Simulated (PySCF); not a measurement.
CH6FNOSi (SMILES CO[SiH](N)F), singlet, geometry from GFN2-xTB; PySCF with CASSCF(2,4)/6-31G.

This input is right and runs as meant.

PySCF was given this input:
```python
from pyscf import gto, scf, mcscf
import numpy

mol = gto.M(
    atom='''
Si    0.33031882   -0.41902023    0.24178974
N     1.81344839    0.30244355    0.66702159
F     0.35339631   -1.12874301   -1.21510145
O    -0.68491717    0.83286802    0.19882662
C    -2.05388382    0.84196333   -0.08116481
H    -0.03927103   -1.50564534    1.12821065
H     2.67686078   -0.16817286    0.46766803
H     1.91752429    1.30162364    0.64123127
H    -2.37365076    1.88264593   -0.14635484
H    -2.61262566    0.34359608    0.71450423
H    -2.26536618    0.33909380   -1.02717791
''',
    basis='6-31g',
    verbose=4,
)

mf = scf.RHF(mol)
mf.kernel()
mc = mcscf.CASSCF(mf, 4, 2)
mc.fix_spin_(ss=0.0)
mc.kernel()
occ = numpy.linalg.eigvalsh(mc.fcisolver.make_rdm1(mc.ci, mc.ncas, mc.nelecas))[::-1]
ss = mc.fcisolver.spin_square(mc.ci, mc.ncas, mc.nelecas)[0]
print('natural occupations', occ.round(4), ' <S^2>', round(ss, 4))
```

It converges to -559.00655 Eh.

Edit:
```diff
 mf.kernel()
-mc = mcscf.CASSCF(mf, 4, 2)
+mc = mcscf.CASSCF(mf, 4, 3)
 mc.fix_spin_(ss=0.0)
```

Q: What happens when this is run?

A: The active electrons leave an odd number for the core. The run stops with an error: `AssertionError`.

Edit:
```diff
 mc.fix_spin_(ss=0.0)
+mc.max_cycle_macro = 1
 mc.kernel()
```

Q: What does the program do after this edit?

A: max_cycle_macro is too small. The run doesn't converge: `1-step CASSCF not converged,   1 macro ( 21 JK   4 micro) steps`.
